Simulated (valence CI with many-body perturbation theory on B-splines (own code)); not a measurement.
# E1 line list for Mt XCV

Method: relativistic CI+MBPT: five valence electrons over a frozen Dirac-Fock core [Ne], radial functions for each j: 9 s, 9 p, 8 d, 6 f, 3 g, 1 h, with the one-electron correlation potential Σ1, the two-electron term Σ2, the three-electron term Σ3, Breit, model QED; selected CI, second order for the rest (own B-spline code, finite nucleus).

No measured spectrum was set against this ion. As an estimate, large intervals hold to a few tenths of a per cent, small ones and those within an open d or f shell to about a per cent. Among the levels kept, up to 620 cm⁻¹ of a level comes from second order outside the variational space, and about a tenth of that is noise between levels of different J, which matters for small intervals.

Lines 51 to 100 of 223 in falling wavelength, among levels below 3956.4 eV, chosen from the strongest by gf and those to the six lowest levels. Wavelengths and rates use the calculated energies. Electric multipoles are in the length gauge, E1 and E2 with the static RPA response of the core. Weak lines are less certain than strong ones. Lines between different terms over intervals too small for the method are left out, as are lines whose strength nearly cancels. The highest levels of a list are the least certain.

Levels are named by their leading jj configuration (3d3/2^4 stands for four electrons in 3d with j = 3/2), which in mixed levels can hold well under half, so a name can repeat and another be missing. Letters in brackets count levels of one name in rising energy.

```tsv
λ vac (Å)	Upper	Lower	A (s⁻¹)	log gf	Branch %
34.02	(3s^2 3p1/2 3d3/2^2) J=5/2	(3s^2 3p1/2 3p3/2 3d3/2) J=3/2 [b]	1.53e+10	-1.80	0.2
33.93	(3s 3p1/2^2 3p3/2 3d3/2) J=3/2 [b]	(3s^2 3p1/2 3p3/2 3d3/2) J=1/2 [b]	5.21e+10	-1.44	0.3
33.86	(3s^2 3p1/2 3d3/2 3d5/2) J=9/2	(3s^2 3p1/2 3p3/2 3d5/2) J=7/2 [b]	7.01e+09	-1.92	0.3
33.70	(3s^2 3p1/2 3d3/2 3d5/2) J=5/2 [b]	(3s^2 3p1/2 3p3/2 3d5/2) J=5/2 [b]	1.07e+10	-1.96	0.1
33.66	(3s 3p1/2^2 3d3/2^2) J=5/2	(3s^2 3p1/2 3d3/2^2) J=5/2	4.85e+10	-1.31	13.8
33.59	(3s 3p1/2^2 3d3/2^2) J=5/2	(3s 3p1/2^2 3p3/2 3d3/2) J=3/2 [b]	5.81e+10	-1.23	16.5
33.54	(3s^2 3p1/2 3p3/2 3d3/2) J=3/2 [b]	(3s^2 3p1/2 3p3/2^2) J=5/2	9.50e+10	-1.19	0.7
33.36	(3s 3p1/2^2 3p3/2 3d5/2) J=7/2 [a]	(3s^2 3p1/2 3p3/2 3d5/2) J=7/2 [a]	1.35e+10	-1.74	0.3
33.29	(3s 3p1/2^2 3p3/2 3d5/2) J=7/2 [b]	(3s^2 3p1/2 3p3/2 3d5/2) J=9/2	1.00e+11	-0.88	0.3
33.25	(3s^2 3p1/2 3p3/2 3d3/2) J=5/2 [a]	(3s^2 3p1/2 3p3/2^2) J=3/2	2.35e+09	-2.63	1.8
33.12	(3s^2 3p1/2 3p3/2 3d3/2) J=7/2	(3s^2 3p1/2 3p3/2^2) J=5/2	7.49e+09	-2.01	40.7
33.05	(3s^2 3p1/2 3p3/2 3d3/2) J=1/2 [a]	(3s^2 3p1/2 3p3/2^2) J=3/2	1.18e+09	-3.41	0.0
32.94	(3s 3p1/2^2 3p3/2 3d3/2) J=3/2 [b]	(3s^2 3p1/2 3p3/2 3d3/2) J=5/2 [a]	6.00e+10	-1.41	0.4
32.87	(3s^2 3p1/2 3d3/2^2) J=5/2	(3s^2 3p1/2 3p3/2 3d3/2) J=5/2 [a]	1.18e+10	-1.94	0.2
32.74	(3s 3p1/2^2 3p3/2 3d3/2) J=3/2 [a]	(3s 3p1/2^2 3p3/2^2) J=5/2	4.69e+10	-1.52	1.7
32.52	(3s^2 3p1/2 3d3/2 3d5/2) J=5/2 [a]	(3s^2 3p1/2 3p3/2 3d5/2) J=3/2 [a]	1.51e+10	-1.84	0.4
32.47	(3s^2 3p1/2^2 3d3/2) J=3/2	(3s^2 3p1/2^2 3p3/2) J=3/2	3.19e+10	-1.70	100.0
32.30	(3s^2 3p1/2 3p3/2 3d3/2) J=1/2 [b]	(3s^2 3p1/2 3p3/2^2) J=3/2	1.58e+10	-2.31	0.3
32.22	(3s 3p1/2^2 3d3/2^2) J=1/2	(3s 3p1/2^2 3p3/2 3d3/2) J=1/2 [b]	8.78e+10	-1.56	33.5
32.20	(3s 3p1/2^2 3p3/2 3d3/2) J=1/2 [b]	(3s^2 3p1/2 3p3/2 3d3/2) J=3/2 [b]	1.57e+11	-1.31	0.4
32.15	(3s^2 3p1/2 3p3/2 3d3/2) J=3/2 [b]	(3s^2 3p1/2 3p3/2^2) J=3/2	1.04e+09	-3.19	0.0
32.06	(3s^2 3p1/2 3d3/2^2) J=1/2	(3s^2 3p1/2 3p3/2 3d3/2) J=1/2 [c]	4.78e+10	-1.83	0.0
32.00	(3s 3p1/2^2 3p3/2 3d3/2) J=3/2 [b]	(3s^2 3p1/2 3p3/2 3d3/2) J=3/2 [a]	1.59e+10	-2.01	0.1
31.89	(3s 3p1/2^2 3p3/2 3d5/2) J=3/2 [b]	(3s^2 3p1/2 3p3/2 3d5/2) J=5/2 [a]	2.17e+10	-1.88	0.1
31.74	(3s 3p1/2^2 3p3/2 3d5/2) J=7/2 [b]	(3s^2 3p1/2 3p3/2 3d5/2) J=7/2 [a]	4.42e+10	-1.27	0.1
31.68	(3s 3p1/2^2 3d3/2^2) J=3/2	(3s 3p1/2^2 3p3/2 3d3/2) J=3/2 [a]	3.85e+10	-1.64	18.0
31.60	(3s 3p1/2^2 3d3/2^2) J=5/2	(3s 3p1/2^2 3p3/2 3d3/2) J=7/2	2.34e+10	-1.68	6.6
31.54	(3s^2 3p1/2 3d3/2 3d5/2) J=3/2 [a]	(3s^2 3p1/2 3p3/2 3d5/2) J=5/2 [a]	1.86e+10	-1.95	0.3
31.38	(3s 3p1/2^2 3p3/2 3d3/2) J=7/2	(3s 3p1/2^2 3p3/2^2) J=5/2	1.71e+10	-1.69	5.1
30.53	(3s 3p1/2^2 3p3/2 3d3/2) J=5/2 [b]	(3s^2 3p1/2 3p3/2 3d3/2) J=7/2	4.40e+10	-1.43	0.0
30.52	(3s^2 3p1/2 3d3/2 3d5/2) J=7/2 [a]	(3s^2 3p1/2 3p3/2 3d5/2) J=7/2 [a]	1.06e+10	-1.93	0.2
30.52	(3s 3p1/2^2 3d3/2^2) J=1/2	(3s 3p1/2^2 3p3/2 3d3/2) J=3/2 [b]	3.61e+10	-2.00	13.8
30.43	(3s^2 3p1/2 3d3/2 3d5/2) J=9/2	(3s^2 3p1/2 3p3/2 3d5/2) J=9/2	3.64e+10	-1.30	1.3
30.14	(3s 3p1/2^2 3d3/2^2) J=5/2	(3s 3p1/2^2 3p3/2 3d3/2) J=5/2 [a]	1.76e+10	-1.84	5.0
29.28	(3s 3p1/2^2 3p3/2 3d3/2) J=5/2 [b]	(3s^2 3p1/2 3p3/2 3d3/2) J=5/2 [a]	1.71e+10	-1.88	0.0
29.25	(3s^2 3p1/2 3d3/2^2) J=3/2	(3s^2 3p1/2 3p3/2 3d3/2) J=5/2 [b]	2.83e+10	-1.84	0.0
28.71	(3s^2 3p1/2 3p3/2 3d3/2) J=1/2 [c]	(3s^2 3p1/2 3p3/2^2) J=1/2	1.00e+10	-2.61	0.0
28.65	(3s^2 3p1/2 3p3/2 3d3/2) J=5/2 [b]	(3s^2 3p1/2 3p3/2^2) J=5/2	9.20e+09	-2.17	0.0
28.16	(3s^2 3p1/2 3p3/2 3d3/2) J=3/2 [c]	(3s^2 3p1/2 3p3/2^2) J=1/2	4.27e+09	-2.69	0.0
28.09	(3s^2 3p1/2 3d3/2 3d5/2) J=5/2 [c]	(3s^2 3p1/2 3p3/2 3d5/2) J=7/2 [b]	1.56e+10	-1.96	0.0
27.64	(3s^2 3p1/2 3p3/2 3d3/2) J=5/2 [b]	(3s^2 3p1/2 3p3/2^2) J=3/2	2.46e+09	-2.77	0.0
26.54	(3s^2 3p1/2 3p3/2 3d3/2) J=3/2 [c]	(3s^2 3p1/2 3p3/2^2) J=5/2	1.92e+10	-2.09	0.0
26.12	(3s^2 3p1/2 3p3/2 3d3/2) J=1/2 [c]	(3s^2 3p1/2 3p3/2^2) J=3/2	2.23e+10	-2.34	0.0
25.67	(3s^2 3p1/2 3p3/2 3d3/2) J=3/2 [c]	(3s^2 3p1/2 3p3/2^2) J=3/2	2.28e+09	-3.05	0.0
25.64	(3s^2 3p1/2 3d3/2 3d5/2) J=7/2 [b]	(3s^2 3p1/2 3p3/2 3d5/2) J=9/2	1.36e+10	-1.97	0.0
16.49	(3s 3p1/2^2 3p3/2 3d5/2) J=3/2 [a]	(3s^2 3p1/2 3p3/2 3d3/2) J=3/2 [c]	1.78e+11	-1.54	2.0
16.31	(3s 3p1/2^2 3p3/2 3d5/2) J=3/2 [a]	(3s^2 3p1/2 3p3/2 3d3/2) J=1/2 [c]	9.88e+10	-1.80	1.1
15.94	(3s 3p1/2^2 3p3/2 3d5/2) J=7/2 [a]	(3s^2 3p1/2 3p3/2 3d3/2) J=5/2 [b]	1.07e+11	-1.49	2.4
15.66	(3s^2 3p1/2 3d3/2 3d5/2) J=5/2 [b]	(3s^2 3p1/2 3p3/2 3d3/2) J=3/2 [c]	1.01e+11	-1.65	0.8
15.59	(3s 3p1/2^2 3p3/2 3d5/2) J=1/2	(3s^2 3p1/2 3p3/2 3d3/2) J=1/2 [c]	2.51e+11	-1.74	7.6
```

The run behind this took 2.6 min of wall time on one thread of Arm Neoverse V2. The host was shared with other jobs.
